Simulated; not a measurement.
Results of a calculation; reference values are marked as such.
Species: Fm3+. Configuration: [Rn] 5f11.

Code: a radial shooting solver on a logarithmic mesh with Libxc functionals. Model: scalar-relativistic Kohn-Sham, PBE, spin-unpolarised, spherical densities, finite nucleus; Fermi nuclear charge, rms radius 5.89 fm (estimated from 0.836 A^(1/3) + 0.57 fm).

Energy parts (hartree):
| part | energy |
|---|---|
| total | -34691.0264 |
| kinetic | 42385.2209 |
| electron-nucleus | -89180.7515 |
| Hartree | 12653.9215 |
| exchange-correlation | -549.4173 |

Orbitals (lengths in bohr, moments of r in powers of bohr):
1s: occ. 2; eigenvalue (hartree) -5240.091; <r^2> 0.0002050; <r^4> 1.239e-07
2s: occ. 2; eigenvalue (hartree) -1013.510; <r^2> 0.003027; <r^4> 0.00001623
2p: occ. 6; eigenvalue (hartree) -814.9901; <r^2> 0.002844; <r^4> 0.00001624
3s: occ. 2; eigenvalue (hartree) -263.3604; <r^2> 0.01943; <r^4> 0.0005708
3p: occ. 6; eigenvalue (hartree) -209.2813; <r^2> 0.02161; <r^4> 0.0007308
3d: occ. 10; eigenvalue (hartree) -168.2305; <r^2> 0.01814; <r^4> 0.0005718
4s: occ. 2; eigenvalue (hartree) -71.03003; <r^2> 0.08807; <r^4> 0.01106
4p: occ. 6; eigenvalue (hartree) -53.42450; <r^2> 0.1054; <r^4> 0.01609
4d: occ. 10; eigenvalue (hartree) -37.78318; <r^2> 0.1139; <r^4> 0.01976
4f: occ. 14; eigenvalue (hartree) -21.96554; <r^2> 0.1077; <r^4> 0.02006
5s: occ. 2; eigenvalue (hartree) -17.15839; <r^2> 0.3590; <r^4> 0.1796
5p: occ. 6; eigenvalue (hartree) -11.51077; <r^2> 0.4638; <r^4> 0.3054
5d: occ. 10; eigenvalue (hartree) -6.15236; <r^2> 0.6247; <r^4> 0.5852
6s: occ. 2; eigenvalue (hartree) -3.27980; <r^2> 1.713; <r^4> 4.200
6p: occ. 6; eigenvalue (hartree) -1.95044; <r^2> 2.693; <r^4> 10.74
5f: occ. 11; eigenvalue (hartree) -1.28112; <r^2> 1.359; <r^4> 3.730

The highest occupied level is 5f at -34.861 eV. The electron density at the nucleus is 1.368e+07 e/bohr^3 (large components only).

Timing: the run behind this took 0.23 s of wall time on one thread (processor not recorded).
